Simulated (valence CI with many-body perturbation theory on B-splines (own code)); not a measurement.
Pa LI: one-electron terms

Method: valence CI with perturbative core correlation (CI+MBPT): five valence electrons over a frozen Dirac-Fock core [Kr], radial functions for each j: 7 s, 7 p, 8 d, 6 f, 4 g, 1 h, with the one-electron correlation potential Σ1 (screened to all orders), the two-electron term Σ2, the three-electron term Σ3, Breit, model QED; selected single and double excitations, second order for the rest (own B-spline code, finite nucleus).

No measured spectrum was set against this ion. As an estimate, large intervals hold to a few tenths of a per cent, small ones and those within an open d or f shell to about a per cent. The list stops below the first excitations out of the core. Only levels of the ground parity were solved; by the run's estimate the other parity begins above the list, which can be wrong where configurations are misplaced.

These are the spectroscopic orbitals of the CI (the correlating ones are not listed), shaped by the core and the other valence electrons. h is the expectation value of the core's Dirac-Fock operator, without the valence repulsion; Σ1 is computed up to l = 3 at one energy for each symmetry, that of its lowest orbital but kept below the first core excitation, so for empty shells it is not the orbital's own correlation shift; Breit and QED include the response of the core.

| Orbital | h (hartree) | Σ1 (cm⁻¹) | Breit (cm⁻¹) | QED (cm⁻¹) | ⟨r⟩ (bohr) |
| --- | --- | --- | --- | --- | --- |
| 5s1/2 | -82.018 | -12456 | 12647 | 9557 | 0.5250 |
| 6s1/2 | -53.769 | -5029 | 6727 | 5177 | 0.8000 |
| 7s1/2 | -38.001 | -2640 | 3916 | 3081 | 1.136 |
| 5p1/2 | -79.3 | -12849 | 19339 | 967 | 0.5269 |
| 6p1/2 | -52.286 | -5331 | 10527 | 540 | 0.8066 |
| 7p1/2 | -37.105 | -2839 | 6169 | 327 | 1.147 |
| 5p3/2 | -74.674 | -10527 | 10124 | 1523 | 0.5622 |
| 6p3/2 | -49.801 | -4594 | 5653 | 860 | 0.8486 |
| 7p3/2 | -35.613 | -2500 | 3839 | 524 | 1.197 |
| 4d3/2 | -117.32 | -24954 | 20510 | -1570 | 0.3118 |
| 5d3/2 | -70.569 | -12185 | 9120 | -565 | 0.5550 |
| 6d3/2 | -47.549 | -5615 | 4951 | -294 | 0.8543 |
| 4d5/2 | -115.17 | -23567 | 12801 | -500 | 0.3190 |
| 5d5/2 | -69.597 | -11874 | 5804 | -106 | 0.5636 |
| 6d5/2 | -47.016 | -5438 | 3181 | -46.9 | 0.8648 |
| 4f5/2 | -105.31 | -49524 | 7128 | -1533 | 0.2890 |
| 5f5/2 | -65.309 | -11883 | 3236 | -575 | 0.5463 |
| 4f7/2 | -104.67 | -41757 | 2309 | -1081 | 0.2921 |
| 5f7/2 | -65.008 | -11295 | 1181 | -375 | 0.5496 |
| 5g7/2 | -61.794 |  | -21.2 | -278 | 0.5071 |
| 5g9/2 | -61.681 |  | -567 | -193 | 0.5088 |

Among the shells of the start configuration 4d5, Σ1 is largest in size for 4d3/2, where it is 0.097 % of h.

Lowest root of each symmetry, sizes in configuration state functions:

```csv
J,Parity,Roots,Reference,Variational,Second order,Change by selected CI (cm⁻¹),Change by second order (cm⁻¹)
1/2,even,4,77,21673,180996,-11186,-22
3/2,even,7,141,25705,419322,-9939,-66
5/2,even,10,183,26976,547563,-9799,-112
7/2,even,7,192,24732,536619,-9710,-198
9/2,even,5,181,24741,551294,-10272,-202
11/2,even,3,150,25170,401252,-9899,-69
13/2,even,1,112,19966,323136,-9966,-30
```

Time and hardware: the run behind this took 3.8 min (wall time) on one thread of Arm Neoverse V1. The host was shared with other jobs, which can slow a run.
